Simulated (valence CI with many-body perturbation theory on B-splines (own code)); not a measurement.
## Db99+: electric-dipole lines

Computed by configuration interaction combined with many-body perturbation theory (CI+MBPT): four valence electrons over a frozen Dirac-Fock core [He], a basis of 11 s, 11 p, 9 d, 7 f, 5 g, 2 h, 1 i functions for each j, with the one-electron correlation potential Σ1, the two-electron term Σ2, the three-electron term Σ3, Breit, model QED; selected CI, second order for the rest (own B-spline code, finite nucleus).

No measured spectrum was set against this ion. As an estimate, large intervals hold to a few tenths of a per cent, small ones and those within an open d or f shell to about a per cent. Among the levels kept, up to 270 cm⁻¹ of a level comes from second order outside the variational space, and about a tenth of that is noise between levels of different J, which matters for small intervals.

Lines 51 to 100 of 281 in falling wavelength, among levels below 2525.2 Ry, chosen from the strongest by gf and those to the six lowest levels. Wavelengths and rates use the calculated energies. Electric multipoles are in the length gauge, E1 and E2 with the static RPA response of the core. Weak lines are less certain than strong ones. Lines between different terms over intervals too small for the method are left out, as are lines whose strength nearly cancels. The highest levels of a list are the least certain.

Levels are named by their leading jj configuration (3d3/2^4 stands for four electrons in 3d with j = 3/2), which in mixed levels can hold well under half, so a name can repeat and another be missing. Letters in brackets count levels of one name in rising energy.

```tsv
λ vac (Å)	Upper	Lower	A (s⁻¹)	S (a.u.) with core polarisation	S without
5.070	(2s 2p1/2^2 3d3/2) J=1	(2s 2p1/2^2 3p1/2) J=0	3.01e+13	5.81e-03	5.81e-03
5.057	(2s 2p1/2^2 3d3/2) J=1	(2s 2p1/2^2 3p1/2) J=1	1.54e+13	2.95e-03	2.95e-03
5.056	(2s 2p1/2^2 3p3/2) J=1	(2s 2p1/2^2 3s) J=0	4.16e+13	7.97e-03	7.97e-03
5.051	(2s 2p1/2^2 3d3/2) J=2	(2s 2p1/2^2 3p1/2) J=1	4.51e+13	1.43e-02	1.43e-02
5.029	(2s^2 2p1/2 3d3/2) J=2	(2s^2 2p1/2 3p1/2) J=1	4.56e+13	1.43e-02	1.43e-02
4.972	(2s^2 2p1/2 3d3/2) J=1	(2s^2 2p1/2 3p1/2) J=1	1.63e+13	2.96e-03	2.96e-03
4.940	(2s^2 2p1/2 3p3/2) J=2	(2s^2 2p1/2 3s) J=1	6.77e+13	2.02e-02	2.02e-02
4.935	(2s^2 2p1/2 3p3/2) J=1	(2s^2 2p1/2 3s) J=1	2.31e+13	4.10e-03	4.10e-03
4.935	(2s 2p1/2^2 3p3/2) J=2	(2s 2p1/2^2 3s) J=1	6.69e+13	1.99e-02	1.99e-02
4.930	(2s^2 2p1/2 3p3/2) J=1	(2s^2 2p1/2 3s) J=0	4.58e+13	8.13e-03	8.13e-03
4.905	(2s 2p1/2^2 3p3/2) J=1	(2s 2p1/2^2 3s) J=1	2.35e+13	4.11e-03	4.11e-03
4.725	(2s^2 2p1/2 3d5/2) J=2	(2s 2p1/2^2 3s) J=1	1.26e+12	3.27e-04	3.27e-04
2.081	(2p1/2^2 2p3/2 3s) J=1	(2s 2p1/2^2 3d3/2) J=2	2.24e+13	2.98e-04	2.98e-04
2.081	(2s^2 2p1/2 4p1/2) J=1	(2s^2 2p1/2 3d3/2) J=1	2.51e+13	3.35e-04	3.35e-04
2.071	(2s^2 2p1/2 4p1/2) J=1	(2s^2 2p1/2 3d3/2) J=2	1.21e+14	1.60e-03	1.60e-03
2.071	(2s^2 2p1/2 4p1/2) J=0	(2s^2 2p1/2 3d3/2) J=1	1.45e+14	6.34e-04	6.34e-04
2.065	(2s 2p1/2^2 4s) J=1	(2s 2p1/2^2 3p3/2) J=1	6.69e+13	8.73e-04	8.72e-04
2.060	(2s 2p1/2^2 4s) J=1	(2s 2p1/2^2 3p3/2) J=2	3.29e+14	4.26e-03	4.26e-03
2.060	(2s^2 2p1/2 4s) J=0	(2s^2 2p1/2 3p3/2) J=1	4.03e+14	1.74e-03	1.74e-03
2.059	(2s^2 2p1/2 4s) J=1	(2s^2 2p1/2 3p3/2) J=1	6.69e+13	8.65e-04	8.64e-04
2.058	(2s^2 2p1/2 4s) J=1	(2s^2 2p1/2 3p3/2) J=2	3.37e+14	4.35e-03	4.35e-03
2.058	(2s 2p1/2^2 4s) J=0	(2s 2p1/2^2 3p3/2) J=1	4.05e+14	1.74e-03	1.74e-03
1.705	(2s^2 2p3/2^2) J=2	(2s 2p1/2^2 2p3/2) J=1	2.05e+12	2.51e-05	2.51e-05
1.680	(2s^2 2p3/2^2) J=0	(2s 2p1/2^2 2p3/2) J=1	4.39e+12	1.03e-05	1.03e-05
1.671	(2s^2 2p3/2^2) J=2	(2s 2p1/2^2 2p3/2) J=2	2.17e+12	2.50e-05	2.50e-05
1.496	(2s^2 2p1/2 4s) J=1	(2s^2 2p1/2 3p1/2) J=0	4.07e+13	2.02e-04	2.02e-04
1.483	(2s 2p1/2^2 4s) J=1	(2s 2p1/2^2 3p1/2) J=0	4.40e+13	2.13e-04	2.12e-04
1.483	(2s 2p1/2 2p3/2^2) J=2 [a]	(2s^2 2p1/2 2p3/2) J=2	2.13e+12	1.71e-05	1.72e-05
1.482	(2s 2p1/2^2 4s) J=1	(2s 2p1/2^2 3p1/2) J=1	7.67e+13	3.69e-04	3.69e-04
1.481	(2s 2p1/2 2p3/2^2) J=2 [a]	(2s^2 2p1/2 2p3/2) J=1	1.36e+14	1.09e-03	1.09e-03
1.478	(2s^2 2p1/2 4s) J=0	(2s^2 2p1/2 3p1/2) J=1	1.40e+14	2.23e-04	2.23e-04
1.478	(2s 2p1/2^2 4s) J=0	(2s 2p1/2^2 3p1/2) J=1	9.65e+13	1.54e-04	1.54e-04
1.478	(2s^2 2p1/2 4s) J=1	(2s^2 2p1/2 3p1/2) J=1	9.30e+13	4.44e-04	4.44e-04
1.475	(2s 2p1/2 2p3/2^2) J=3	(2s^2 2p1/2 2p3/2) J=2	1.32e+14	1.47e-03	1.47e-03
1.475	(2s 2p1/2 2p3/2 3s) J=1 [a]	(2s^2 2p1/2 3s) J=0	4.12e+13	1.95e-04	1.96e-04
1.469	(2s 2p1/2 2p3/2 3s) J=2 [b]	(2s^2 2p1/2 3s) J=1	3.92e+13	3.07e-04	3.07e-04
1.464	(2p1/2^2 2p3/2^2) J=2	(2s 2p1/2^2 2p3/2) J=1	4.02e+14	3.11e-03	3.12e-03
1.462	(2s 2p3/2^3) J=2	(2s^2 2p3/2^2) J=2	4.14e+14	3.19e-03	3.19e-03
1.461	(2p1/2 2p3/2^3) J=1	(2s 2p1/2 2p3/2^2) J=1 [b]	1.54e+14	7.11e-04	7.12e-04
1.460	(2p1/2 2p3/2^3) J=1	(2s 2p1/2 2p3/2^2) J=1 [a]	6.05e+14	2.79e-03	2.79e-03
1.460	(2p1/2 2p3/2^3) J=1	(2s 2p1/2 2p3/2^2) J=2 [b]	1.15e+14	5.28e-04	5.29e-04
1.459	(2s 2p1/2 2p3/2 3p1/2) J=2 [b]	(2s^2 2p1/2 3p1/2) J=1	3.32e+13	2.55e-04	2.55e-04
1.459	(2p1/2 2p3/2^3) J=2	(2s 2p1/2 2p3/2^2) J=1 [b]	1.57e+14	1.20e-03	1.20e-03
1.458	(2p1/2^2 2p3/2 3s) J=1	(2s 2p1/2^2 3s) J=0	4.25e+14	1.95e-03	1.95e-03
1.458	(2p1/2 2p3/2^3) J=2	(2s 2p1/2 2p3/2^2) J=1 [a]	1.24e+14	9.48e-04	9.49e-04
1.458	(2p1/2 2p3/2^3) J=2	(2s 2p1/2 2p3/2^2) J=2 [b]	7.61e+14	5.81e-03	5.82e-03
1.455	(2s 2p3/2^3) J=1	(2s^2 2p3/2^2) J=0	2.72e+14	1.24e-03	1.24e-03
1.454	(2p1/2 2p3/2^3) J=1	(2s 2p1/2 2p3/2^2) J=0	1.37e+14	6.25e-04	6.26e-04
1.454	(2p3/2^4) J=0	(2s 2p3/2^3) J=1	1.68e+15	2.55e-03	2.55e-03
1.452	(2s 2p1/2 2p3/2 3s) J=1 [b]	(2s^2 2p1/2 3s) J=1	5.37e+14	2.44e-03	2.44e-03
```

The run behind this took 2.7 min of wall time on one thread of Arm Neoverse V2. The host was shared, so the time is rough.
